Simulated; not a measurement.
Harmonic frequencies (cm⁻¹) at PBE0-D4/def2-TZVP from the program: 235, 414, 518, 690, 863, 890, 915, 2233, 2242.

Problem. Which molecule is it?
A. `F[SiH][SeH]`•
B. `F[SiH]S`•
C. `F[SiH2][S]`•
D. `[SH][Al][Br]`•

Solution. C.

Wall-clock times of runs on species here: PBE0-D4/def2-TZVP vibrational analysis (4 runs), 47 s to 3.5 min each. They ran on 2 threads (processor not recorded). Development build of the program.
